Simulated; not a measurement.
`BSB` + `C[SiH2]N` → `BN[SiH2]C` + `BS` at 400 K and 1 bar (ligand exchange at a B–S bond).

Gas-phase electronic energies from the program, PBE0-D4/def2-TZVP geometries. CCSD(T)/CBS adds triple-zeta CCSD(T) − MP2 to the extrapolated MP2 energy (def2 sets, frozen cores). This one scheme is used for every species. One conformer a species, not always the lowest.

| species | CCSD(T)/CBS energy (Eh) | H − E (kJ/mol) | S (J/(mol·K)) |
| --- | --- | --- | --- |
| `BSB` | -449.77944 | 136.4 | 296.3 |
| `C[SiH2]N` | -386.08232 | 236.0 | 334.0 |
| `BN[SiH2]C` | -411.50828 | 274.7 | 367.0 |
| `BS` | -424.38198 | 95.9 | 260.4 |

H − E and S are ideal-gas, rigid-rotor, harmonic terms from PBE0-D4/def2-TZVP, for one conformer and one mirror image of each species. 1 Eh = 2625.50 kJ/mol, R = 8.31446 J/(mol·K).

Q: By hand: ΔE, ΔH, ΔS and ΔG.

A: ΔE = (-411.50828) + (-424.38198) − (-449.77944) − (-386.08232) = -0.02850 Eh = -74.8 kJ/mol. Δ(H − E) = 274.7 + 95.9 − 136.4 − 236.0 = -1.8, so ΔH = -76.6 kJ/mol. ΔS = 367.0 + 260.4 − 296.3 − 334.0 = -2.9 J/(mol·K). ΔG = -76.6 − 400 × (-2.9)/1000 = -75.4 kJ/mol.

Q: By hand: the equilibrium constant, and the temperature at which ΔG would vanish if ΔH and ΔS stayed fixed.

A: log₁₀ K = −ΔG/(RT ln 10) = 9.8. ΔG = 0 at ΔH/ΔS = 26414 K, far beyond where these terms or the molecules hold.

The number of gas molecules stays the same, so ΔS is small and ΔH decides. A doubt of 5 kJ/mol in ΔE shifts log₁₀ K by 0.7 here. Other conformers and mirror images would add mixing entropy, several J/(mol·K) or more a flexible species. Modes under 60 cm⁻¹, often nearly free rotors, make the harmonic entropy too high. These are equilibria of isolated gas molecules and say nothing of rates. Largest T1 diagnostic: 0.015 (customary marks: 0.02 for closed shells, 0.045 for open ones).

Wall-clock times of runs on species here (5 to 12 atoms): PBE0-D4/def2-TZVP relaxation (4 runs), 4.1 to 37 s each; PBE0-D4/def2-TZVP vibrational analysis (4 runs), 8 s to 3.8 min each. They ran on 2 threads of AMD EPYC 7R13 or Arm Neoverse V1 (where recorded). Some hosts were shared, so the times are rough. The program was a development build.
